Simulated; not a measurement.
Isolated molecules relaxed with PBE0-D4/def2-TZVP; ΔE leaves out vibrations. CBS: MP2 limit from def2 TZ/QZ plus the TZ coupled-cluster correction, frozen cores. This one scheme is used for every species. Functionals use def2-TZVPP. B3LYP here is the variant with VWN-RPA as its local correlation; programs differ in this. Each species was taken in one conformer, which may not be the lowest.

Consider the formal exchange of groups at a C–B bond: `OC[BH][AlH2]` + `FBO[SiH3]` → `OCB(F)O[SiH3]` + `[BH2][AlH2]`.

```csv
level,ΔE (kJ/mol),difference from CCSD(T)/CBS
PBE-D4,2.9,7.9
r2SCAN-D4,-2.5,2.5
PBE0-D4,-2.3,2.7
B3LYP-D4,-4.3,0.7
ωB97X-V,-6.8,-1.8
ωB97M-V,-6.4,-1.4
B2PLYP,-1.7,3.3
PBE,6.4,11.4
r2SCAN,-1.5,3.5
PBE0,0.8,5.8
B3LYP,1.3,6.3
HF/def2-TZVPP,-9.9,-4.9
MP2/def2-TZVPP,-4.6,0.4
SCS-MP2/def2-TZVPP,-5.5,-0.5
CCSD/def2-TZVPP,-8.1,-3.1
CCSD(T)/def2-TZVPP,-6.9,-1.9
HF/def2-QZVPP,-8.9,-3.9
MP2/def2-QZVPP,-3.1,1.9
SCS-MP2/def2-QZVPP,-4.0,1.0
HF/CBS(def2),-8.7,-3.7
MP2/CBS(def2),-2.6,2.4
CCSD/CBS(def2),-6.2,-1.2
CCSD(T)/CBS,-5.0,0
```

Largest T1 diagnostic among the species: 0.013.

The D4 term adds −5.6 kJ/mol with B3LYP and −3.1 kJ/mol with PBE0; it sums over pairs of atoms, weighted by their polarisabilities, and B3LYP, whose exchange is more repulsive, gets the larger term. From PBE to PBE0 (25 % exact exchange), in def2-TZVPP and without D4, ΔE moves by −5.7 kJ/mol.

CCSD(T)/CBS has its own doubt, a few kJ/mol and more with outer-core shells, so smaller differences from it don't rank the levels.

Wall times of runs on species here (6 to 12 atoms): PBE-D4/def2-TZVPP single point (4 runs), 0.7 to 3.2 s each on 2 to 4 threads; B97M-V/def2-TZVPP single point (3 runs), 1.9 to 12 s each on 2 threads; MP2/def2-QZVPP single point (3 runs), 15 to 30 s each on 2 to 4 threads; CCSD(T)/def2-QZVPP single point, 3.7 min on 2 threads. They ran on various AMD EPYC, Arm Neoverse and Intel Xeon processors (where recorded). Some hosts were shared, and the program was a development build.
